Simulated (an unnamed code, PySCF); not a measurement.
Reaction (SMILES): FC(F)(F)Br [bromo(trifluoro)methane] -> F[C](F)F + Br atom (the Br-C bond at the site shown breaks; other sites are not compared here)
Geometries: B3LYP-D3(BJ)/def2-TZVP minima from the unnamed code. Frequencies are from the unnamed code or PySCF.

Wanted: bond dissociation energy (enthalpy at 298 K, with B3LYP-D3(BJ) rigid-rotor harmonic-oscillator terms), in kcal/mol. Cores are frozen in the correlated levels unless marked. UHF or UKS for open shells. No spin-orbit coupling. Frozen are the shells of the preceding noble gas and the d and f shells that filled before the atom's block. Non-relativistic. Basis-set limits of correlation are two-point, X^-3; Hartree-Fock from the larger set. The bracket is a focal-point correction in the basis named.

RI-MP2/CBS(aug-cc-pVTZ,aug-cc-pVQZ)+[CCSD(T)-MP2]/aug-cc-pVTZ (unnamed code) gives 73.8 kcal/mol.

Another calculation gave 70.8 kcal/mol. Which level was it?
A) SVWN5/def2-TZVPD (unnamed code)
B) BHLYP/def2-TZVPD (unnamed code)
C) CAM-B3LYP/def2-TZVPD (unnamed code)
D) HSE06/def2-TZVPD (unnamed code)

D, HSE06/def2-TZVPD (unnamed code). The others give 67.5 (CAM-B3LYP), 91.0 (SVWN5), 62.9 (BHLYP) kcal/mol.
